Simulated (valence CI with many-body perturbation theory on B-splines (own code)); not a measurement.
E1 transitions of Fl⁸⁰⁺

Computed by configuration interaction combined with many-body perturbation theory (CI+MBPT): six valence electrons over a frozen Dirac-Fock core [Ar] 3d10, radial functions for each j: 9 s, 9 p, 8 d, 6 f, 3 g, 1 h, with the one-electron correlation potential Σ1, the two-electron term Σ2, the three-electron term Σ3, Breit, model QED; selected CI, second order for the rest, scaled by the run's own slope (own B-spline code, finite nucleus).

The last digits are not significant, and no measured levels were compared; by estimate large intervals hold to a few tenths of a per cent, small ones and those within an open d or f shell to about a per cent. Among the levels kept, up to 720 cm⁻¹ of a level comes from second order outside the variational space, and about a tenth of that is noise between levels of different J, which matters for small intervals. The start configuration was taken from a lighter ion of the sequence.

Lines 51 to 100 of 168 in falling wavelength, among levels below 10234 × 10³ cm⁻¹, chosen from the strongest by gf and those to the six lowest levels. Wavelengths and rates use the calculated energies. Electric multipoles are in the length gauge with retardation, E1 and E2 with the static RPA response of the core. Weak lines are less certain than strong ones. Lines between different terms over intervals too small for the method are left out, as are lines whose strength nearly cancels. The highest levels of a list are the least certain.

Levels are named by their leading jj configuration (3d3/2^4 stands for four electrons in 3d with j = 3/2), which in mixed levels can hold well under half, so a name can repeat and another be missing.

```tsv
λ vac (Å)	Upper	Lower	A (s⁻¹)	S (a.u.)
39.09	(4s^2 4p1/2^2 4d3/2 4f7/2) J=5	(4s^2 4p1/2^2 4p3/2 4f7/2) J=5	6.91e+10	2.24e-02
39.08	(4s^2 4p1/2^2 4d3/2 4d5/2) J=2	(4s^2 4p1/2^2 4p3/2 4d5/2) J=2	2.49e+09	3.67e-04
38.88	(4s^2 4p1/2^2 4p3/2 4f5/2) J=3	(4s^2 4p1/2^2 4p3/2 4d5/2) J=3	2.70e+10	5.48e-03
38.88	(4s^2 4p1/2^2 4d3/2 4d5/2) J=3	(4s^2 4p1/2^2 4p3/2 4d5/2) J=4	3.35e+10	6.81e-03
38.80	(4s^2 4p1/2^2 4d3/2 4f5/2) J=3	(4s^2 4p1/2^2 4p3/2 4f5/2) J=3	3.51e+10	7.09e-03
38.79	(4s^2 4p1/2^2 4d3/2 4f5/2) J=2	(4s^2 4p1/2^2 4d3/2 4d5/2) J=1	5.98e+09	8.61e-04
38.79	(4s^2 4p1/2^2 4p3/2 4f5/2) J=1	(4s^2 4p1/2^2 4p3/2 4d5/2) J=1	1.56e+10	1.34e-03
38.72	(4s^2 4p1/2^2 4d3/2 4f7/2) J=2	(4s^2 4p1/2^2 4p3/2 4f7/2) J=3	5.28e+10	7.57e-03
38.58	(4s^2 4p1/2^2 4d3/2 4d5/2) J=4	(4s^2 4p1/2^2 4p3/2 4d5/2) J=4	9.00e+10	2.30e-02
38.47	(4s^2 4p1/2^2 4d3/2 4f5/2) J=1	(4s^2 4p1/2^2 4p3/2 4f5/2) J=1	3.11e+10	2.62e-03
38.37	(4s^2 4p1/2^2 4d3/2 4d5/2) J=1	(4s^2 4p1/2^2 4p3/2 4d5/2) J=2	6.47e+10	5.41e-03
38.34	(4s^2 4p1/2^2 4d3/2^2) J=0	(4s^2 4p1/2^2 4p3/2 4d3/2) J=1	1.96e+11	5.45e-03
38.26	(4s^2 4p1/2^2 4d3/2 4f5/2) J=4	(4s^2 4p1/2^2 4d3/2 4d5/2) J=4	7.65e+10	1.90e-02
38.25	(4s^2 4p1/2^2 4p3/2 4f5/2) J=2	(4s^2 4p1/2^2 4p3/2 4d5/2) J=3	2.16e+10	2.98e-03
38.12	(4s^2 4p1/2^2 4d3/2 4f5/2) J=1	(4s^2 4p1/2^2 4p3/2 4f5/2) J=2	7.73e+10	6.34e-03
38.09	(4s^2 4p1/2^2 4d3/2 4f5/2) J=2	(4s^2 4p1/2^2 4d3/2 4d5/2) J=2	1.57e+10	2.14e-03
37.97	(4s^2 4p1/2^2 4d3/2 4f5/2) J=4	(4s^2 4p1/2^2 4d3/2 4d5/2) J=3	9.43e+09	2.29e-03
37.18	(4s^2 4p1/2^2 4d3/2 4f5/2) J=2	(4s^2 4p1/2^2 4d3/2 4d5/2) J=3	2.63e+10	3.34e-03
36.88	(4s^2 4p1/2^2 4p3/2 4f5/2) J=4	(4s^2 4p1/2^2 4p3/2 4d5/2) J=3	6.77e+08	1.51e-04
36.84	(4s^2 4p1/2^2 4p3/2 4f5/2) J=3	(4s^2 4p1/2^2 4p3/2 4d5/2) J=2	2.08e+08	3.59e-05
36.59	(4s^2 4p1/2^2 4d3/2 4f5/2) J=3	(4s^2 4p1/2^2 4d3/2 4d5/2) J=2	9.46e+08	1.60e-04
36.27	(4s^2 4p1/2^2 4p3/2 4f5/2) J=2	(4s^2 4p1/2^2 4p3/2 4d5/2) J=2	1.42e+10	1.68e-03
36.04	(4s^2 4p1/2^2 4d3/2 4f5/2) J=1	(4s^2 4p1/2^2 4d3/2 4d5/2) J=1	2.81e+10	1.95e-03
36.01	(4s^2 4p1/2^2 4d3/2 4f5/2) J=3	(4s^2 4p1/2^2 4d3/2 4d5/2) J=4	1.53e+09	2.46e-04
35.95	(4s^2 4p1/2^2 4p3/2 4f5/2) J=1	(4s^2 4p1/2^2 4p3/2 4d5/2) J=2	1.01e+10	6.96e-04
35.82	(4s^2 4p1/2^2 4p3/2 4f5/2) J=3	(4s^2 4p1/2^2 4p3/2 4d5/2) J=4	4.88e+06	7.75e-07
35.75	(4s^2 4p1/2^2 4d3/2 4f5/2) J=3	(4s^2 4p1/2^2 4d3/2 4d5/2) J=3	4.73e+09	7.46e-04
35.44	(4s^2 4p1/2^2 4d3/2 4f5/2) J=1	(4s^2 4p1/2^2 4d3/2 4d5/2) J=2	5.08e+08	3.35e-05
35.01	(4s^2 4p1/2^2 4d3/2 4f7/2) J=4	(4s^2 4p1/2^2 4p3/2 4f5/2) J=4	5.10e+09	9.72e-04
34.45	(4s^2 4p1/2^2 4d3/2 4f7/2) J=3	(4s^2 4p1/2^2 4p3/2 4f5/2) J=4	7.58e+09	1.07e-03
34.12	(4s^2 4p1/2^2 4d3/2 4f7/2) J=5	(4s^2 4p1/2^2 4p3/2 4f5/2) J=4	4.15e+10	8.95e-03
34.12	(4s^2 4p1/2^2 4p3/2 4f5/2) J=4	(4s^2 4p1/2^2 4p3/2 4d5/2) J=4	1.10e+09	1.94e-04
33.38	(4s^2 4p1/2^2 4d3/2 4f7/2) J=4	(4s^2 4p1/2^2 4p3/2 4f5/2) J=3	3.31e+10	5.47e-03
33.33	(4s^2 4p1/2^2 4d3/2 4f7/2) J=3	(4s^2 4p1/2^2 4p3/2 4f5/2) J=2	1.80e+10	2.30e-03
32.97	(4s^2 4p1/2^2 4d3/2 4f7/2) J=2	(4s^2 4p1/2^2 4p3/2 4f5/2) J=1	1.25e+07	1.11e-06
32.87	(4s^2 4p1/2^2 4d3/2 4f7/2) J=3	(4s^2 4p1/2^2 4p3/2 4f5/2) J=3	1.05e+10	1.29e-03
32.71	(4s^2 4p1/2^2 4d3/2 4f7/2) J=2	(4s^2 4p1/2^2 4p3/2 4f5/2) J=2	1.05e+10	9.10e-04
32.38	(4s^2 4p1/2^2 4p3/2 4f7/2) J=3	(4s^2 4p1/2^2 4p3/2 4d5/2) J=3	1.33e+11	1.56e-02
32.26	(4s^2 4p1/2^2 4d3/2 4f7/2) J=2	(4s^2 4p1/2^2 4p3/2 4f5/2) J=3	9.72e+08	8.05e-05
32.21	(4s^2 4p1/2^2 4p3/2 4f7/2) J=4	(4s^2 4p1/2^2 4p3/2 4d5/2) J=3	4.52e+11	6.71e-02
31.80	(4s^2 4p1/2^2 4p3/2 4f7/2) J=2	(4s^2 4p1/2^2 4p3/2 4d5/2) J=1	5.40e+11	4.29e-02
31.30	(4s^2 4p1/2^2 4d3/2 4f7/2) J=4	(4s^2 4p1/2^2 4d3/2 4d5/2) J=4	7.56e+10	1.03e-02
31.27	(4s^2 4p1/2^2 4d3/2 4f7/2) J=3	(4s^2 4p1/2^2 4d3/2 4d5/2) J=2	5.54e+11	5.86e-02
31.20	(4s^2 4p1/2^2 4p3/2 4f7/2) J=2	(4s^2 4p1/2^2 4p3/2 4d5/2) J=3	1.14e+09	8.52e-05
31.17	(4s^2 4p1/2^2 4d3/2 4f7/2) J=2	(4s^2 4p1/2^2 4d3/2 4d5/2) J=1	6.56e+11	4.91e-02
31.10	(4s^2 4p1/2^2 4d3/2 4f7/2) J=4	(4s^2 4p1/2^2 4d3/2 4d5/2) J=3	6.33e+11	8.46e-02
30.95	(4s^2 4p1/2^2 4p3/2 4f7/2) J=3	(4s^2 4p1/2^2 4p3/2 4d5/2) J=2	7.22e+11	7.39e-02
30.85	(4s^2 4p1/2^2 4d3/2 4f7/2) J=3	(4s^2 4p1/2^2 4d3/2 4d5/2) J=4	5.45e+09	5.52e-04
30.72	(4s^2 4p1/2^2 4d3/2 4f7/2) J=2	(4s^2 4p1/2^2 4d3/2 4d5/2) J=2	1.89e+11	1.35e-02
30.66	(4s^2 4p1/2^2 4d3/2 4f7/2) J=3	(4s^2 4p1/2^2 4d3/2 4d5/2) J=3	1.83e+11	1.83e-02
```

Cost: the run behind this took 11 min (wall time) on one thread of Intel Xeon at 2.3 GHz. The host was shared, so the time is rough.
